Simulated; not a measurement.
Reactions of C₂H₉GeN (`CN[CH2][GeH3]`).

Computed with an electronic-structure code on PBE0-D4/def2-TZVP structures; ΔE is electronic, products minus reactants. CCSD(T)/CBS adds triple-zeta CCSD(T) − MP2 to the extrapolated MP2 energy (def2 sets, frozen cores). This one scheme is used for every species. Functionals use def2-TZVPP. For As, Ge outer-core shells are correlated without core-valence functions, which leaves a few kJ/mol of doubt a bond. Scalar relativity is left out up to krypton. Each species was taken in one conformer, which may not be the lowest.

```csv
reaction,MP2/CBS(def2) (eV),PBE0-D4 (eV),CCSD(T)/CBS(def2) (eV)
`CN[CH2][GeH3]` + `CNBF` → `C[N]([GeH3])BF` + `CNC`,-0.24,-0.18,-0.23
`CN[CH2][GeH3]` + `C[O][Ge][SH]` → `C[O][Ge][S]C` + `N[CH2][GeH3]`,-0.19,-0.15,-0.16
`CN[CH2][GeH3]` + `[SiH3][NH][GeH3]` → `C[SiH2][NH][GeH3]` + `N[CH2][GeH3]`,-0.77,-0.74,-0.74
`CN[CH2][GeH3]` + `N[SiH3]` → `[SiH3][NH][GeH3]` + `CNC`,-0.30,-0.28,-0.30
`CN[CH2][GeH3]` + `O[AsH2]` → `O[AsH][GeH3]` + `CNC`,-0.54,-0.62,-0.54
`CN[CH2][GeH3]` + `C=N` → `C=N[CH2][GeH3]` + CH₃NH₂,-0.19,-0.19,-0.16
`CN[CH2][GeH3]` + `CC` → `C[CH2][GeH3]` + `CNC`,-0.02,-0.01,-0.02
`CN[CH2][GeH3]` + `C=C=C` → `C=C=C[CH2][GeH3]` + CH₃NH₂,-0.47,-0.41,-0.42
`CN[CH2][GeH3]` + `NC1=C[SiH2]1` → `[GeH3][NH]C1=C[SiH2]1` + `CNC`,-0.34,-0.28,-0.32
`CN[CH2][GeH3]` + `[AlH2][Cl]` → `[Cl][AlH][GeH3]` + `CNC`,-0.47,-0.62,-0.52
```

Largest T1 diagnostic: 0.015, for `C[O][Ge][SH]`.

Wall times of runs on species here (4 to 13 atoms): PBE0-D4/def2-TZVPP single point (23 runs), 0.5 to 6 s each on 2 to 4 threads, plus one NVIDIA H100 GPU for one of the runs; PBE0-D4/def2-TZVP vibrational analysis (20 runs), 2.9 s to 4 min each on 2 to 4 threads. They ran on various AMD EPYC, Arm Neoverse and Intel Xeon processors (where recorded). Some hosts and some GPUs were shared with other jobs. The program was a development build.
